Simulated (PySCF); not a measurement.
Structure problem from calculated spectra and properties.

Elements present: C, H, N, O and Si. Monoisotopic mass: 133.0379 u.

* NMR, other nuclei: isotropic shieldings of nuclei other than C and H, by class: 252 (1 N), 306 (1 O), 377 (1 Si), 395 (1 Si) ppm [GIAO PBE0/pcSseg-1]
* Triplet: lowest triplet excitation (Tamm–Dancoff): 4.34 eV [TDA B3LYP/def2-SVPD]
* UV, strongest line: among the 8 lowest singlet transitions: S6 at 6.82 eV (182 nm, f = 0.110) [TDDFT B3LYP/def2-SVPD]
* 13C NMR: chemical shifts (computed TMS as zero) by class: 150.7 (1 C), 130.9 (1 C), 26.7 (1 C) ppm [GIAO PBE0/pcSseg-1]
* 1H NMR: chemical shifts (computed TMS as zero) by class: 6.17 (1 H), 5.41 (1 H), 5.22 (2 H), 5.06 (2 H), 2.05 (3 H), 1.65 (1 H), -0.46 (1 H) ppm [GIAO PBE0/pcSseg-1]
* Rotational structure: rotational constants A, B, C: 4.687, 0.763, 0.673 GHz [GFN2-xTB]

The electronic properties come from PySCF, for the isolated species, density fitting. Levels stand in brackets. Isolated species at its GFN2-xTB geometry (one conformer only). Each NMR value is the plain mean over a class of atoms that symmetry, rotation or inversion makes alike.

Question: Which formula fits the mass and the elements?

Answer: C3H11NOSi2 (calculated 133.0379). No other formula that holds each of these elements comes within 0.0003 u with a fitting electron parity and a possible valence count.

Question: What is the compound? Reason from the data.

Answer: Numbering: `[CH2:1]=[C:2]([CH3:3])[SiH2:4][NH:5][SiH2:6][OH:7]`. Its formula, C3H11NOSi2, gives 1 degree of unsaturation: 0 rings and 1 π bond in the structure found. 3 carbons fall into 3 classes; from least to most shielded: fully substituted alkene carbon [C2] (150.7 ppm), terminal =CH2 carbon [C1] (130.9 ppm), allylic carbon [C3] (26.7 ppm). Hydrogen classes from least to most shielded: 1 H on a terminal =CH2 carbon, C1 (6.17 ppm), 1 H on a terminal =CH2 carbon, C1 (5.41 ppm), 2 H on an oxygen-bound silicon, Si6 (5.22 ppm), 2 H on an SiH2 silicon, Si4 (5.06 ppm), 3 H on an allylic carbon, C3 (2.05 ppm), 1 H on a silanol oxygen, O7 (1.65 ppm), 1 H on a nitrogen bridging silicon atoms, N5 (-0.46 ppm). The other shieldings belong to: 252 ppm, nitrogen bridging silicon atoms [N5]; 306 ppm, silanol oxygen [O7]; 377 ppm, oxygen-bound silicon [Si6]; 395 ppm, SiH2 silicon [Si4]. The optimised geometry has point group C1 and is an asymmetric top. Structure: `C=C(C)[SiH2]N[SiH2]O`. Computed isomers that give other values at the same levels: `C=C(C)[Si@H](N)O[SiH3]` (1H chemical shifts (computed TMS as zero) by class: 6.02 (1 H), 5.59 (1 H), 5.37 (1 H), 5.23 (3 H), 1.87 (3 H), 0.60 (2 H) ppm); `O[SiH2]N1CC[SiH2]C1` (13C chemical shifts (computed TMS as zero) by class: 49.2 (1 C), 31.1 (1 C), 13.6 (1 C) ppm); `C=CC[Si@@H](O)N[SiH3]` (13C chemical shifts (computed TMS as zero) by class: 143.5 (1 C), 118.0 (1 C), 26.0 (1 C) ppm). The assignments are read from this structure; whether some other isomer fits the data as well wasn't checked.

Conformer computed: `[CH2:1]=[C:2]([CH3:3])[SiH2:4][NH:5][SiH2:6][OH:7]`: C1–C2–Si4–N5 -17°, C2–Si4–N5–Si6 169°, Si4–N5–Si6–O7 27°, H–O7–Si6–N5 46°.

Wall-clock times with 18 atoms in the input: PBE0/pcSseg-1 NMR shielding (4 runs), 48 to 63 s each; TDDFT B3LYP/def2-SVPD, 99 s. They ran on one thread of Arm Neoverse N1 or Arm Neoverse V1 (where recorded). This isn't a like-for-like benchmark. Some hosts were shared with other jobs.
